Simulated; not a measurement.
All-electron atom: the berkelium ion Bk92+ in [He] 2s2 2p1 (the NIST ground configuration). Calculated with a radial shooting solver on a logarithmic mesh with Libxc functionals: scalar-relativistic Kohn-Sham, SCAN, spin-polarised, spherical densities, finite nucleus; open shells are filled with parallel spins first (spin-orbit coupling, left out, can overturn this in heavy ions); meta-GGA in the generalised Kohn-Sham scheme; Fermi nuclear charge, rms radius 5.82 fm (estimated from 0.836 A^(1/3) + 0.57 fm).

Normalised radial functions P(r) = r R(r), r in bohr:

```
   r/bohr * 1s down, o 2s up, + 2s down (the largest magnitude, 7.78, reaches the edge; | marks zero, & curves that meet)
0.0006368                             |   &    *
0.0007903                             |   &     *
 0.000973                             |    &      *
 0.001198                             |    &        *
 0.001487                             |     &        *
 0.001831                             |      &         *
 0.002254                             |      &           *
 0.002797                             |       &            *
 0.003444                             |        &             *
  0.00424                             |        &               *
 0.005263                             |        &                *
 0.006479                             |       &                  *
 0.008042                             |      &                   *
 0.009901                             |     &                   *
  0.01219                             |  &                    *
  0.01513                             &                    *
  0.01863                         &   |                 *
  0.02293                     &       |             *
  0.02846                 &           |        *
  0.03505              &              |     *
  0.04315             &               |  *
  0.05355              &              |*
  0.06593                 &           *
  0.08118                     &       *
   0.1007                        &    *
    0.124                           & *
   0.1527                            &*
   0.1895                             &
   0.2334                             &
   0.2873                             &
   0.3566                             &
```

1s down: eigenvalue -144926 eV, 0 radial nodes, <r> = 0.0126 bohr, 90 % of the charge inside 0.0234 bohr. 2s up: eigenvalue -36498 eV, 1 radial node at r = 0.0151 bohr, <r> = 0.0513 bohr, 90 % of the charge inside 0.0800 bohr. 2s down: eigenvalue -36420 eV, 1 radial node at r = 0.0151 bohr, <r> = 0.0513 bohr, 90 % of the charge inside 0.0801 bohr.

The run behind this took 0.11 s (wall time) on one thread (processor not recorded).
